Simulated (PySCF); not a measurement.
A survey of ¹⁹F NMR shifts

[PySCF 2.14: PBE0/pcSseg-1 with gauge-including orbitals; geometry: GFN2-xTB; one computed conformer; isolated molecule; non-relativistic Hamiltonian; fast rotation and ring inversion assumed for equivalent nuclei]

Shieldings were converted by a linear fit to measured shifts: ¹⁹F: δ = 146.13 − 0.903σ +14.6 on sp3 carbon (rms 6.0 ppm, 223 shifts, 7.0 ppm with the 5 outliers that the fit left out vs CFCl3, solution or neat liquid). Occasional misses reach two or three times the rms, and more in compound classes unlike the fitted ones.

Task: Give the ¹⁹F shifts of `F[C@@H]1CO[C@@H]1OC(F)(F)F`.

Result: 
| compound | environment | δ (ppm) |
| --- | --- | --- |
| [F:1][C@@H:2]1[CH2:3][O:4][C@@H:5]1[O:6][C:7]([F:8])([F:9])[F:10] | F8/9/10: fluorine of an OCF3 group (×3) | -60.0 |
| [F:1][C@@H:2]1[CH2:3][O:4][C@@H:5]1[O:6][C:7]([F:8])([F:9])[F:10] | F1: fluorine on an sp3 carbon | -187.9 |

Task: Order these by ¹⁹F shift, lowest first.
A. CCCO[Si@@H](O)CF
B. COc1nnsc1F
C. FC[C@@H]1CCN[SiH2]1
D. FC(F)OCC([SiH3])[SiH3]
E. FC(F)(F)C#CC(F)(F)F

Result: A (-282.2 ppm, fluorine on an sp3 carbon), C (-203.5 ppm, fluorine on an sp3 carbon), B (-159.7 ppm, aryl fluorine), D (-73.5 ppm, fluorine of a CF2 group), E (-53.0 ppm, fluorine of a CF3 group).

Cost: 6 timed runs behind this (PBE0/pcSseg-1 NMR shielding; inputs of 10 to 19 atoms) needed 19 to 77 s of wall time each (median 52 s), on one thread of Arm Neoverse N1 or Arm Neoverse V1 (where recorded). Some hosts were shared with other jobs, which can slow a run.
